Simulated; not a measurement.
Cartesian coordinates (Å):
```xyz
8

B     -0.5629    -0.5207    -0.1226
B      0.9513    -1.2118     0.1992
B      0.7880     0.2993     0.1699
B     -0.5414     1.1164    -0.1117
H     -1.5927    -1.0518    -0.3454
H      1.4386    -2.2744     0.2996
H      0.7253     1.5698     0.1611
H     -1.2062     2.0733    -0.2501
```
Charge +1, spin multiplicity 2.

Level of theory: frozen-core CCSD(T)/cc-pVTZ // B3LYP-D3(BJ)/def2-TZVP. The geometry is that of the parent before the electron was removed.

```json
{
 "HF energy": "-100.67941 Ha",
 "MP2 correlation energy": "-0.37559 Ha"
}
```

Question: Estimate the CCSD correlation energy, the (T) correction, the total energy and the T1 diagnostic.

Answer: 
* **CCSD correlation energy**: -0.41118 Ha
* **(T) correction**: -0.02187 Ha
* **CCSD(T) total energy**: -101.11246 Ha
* **T1 diagnostic**: 0.018
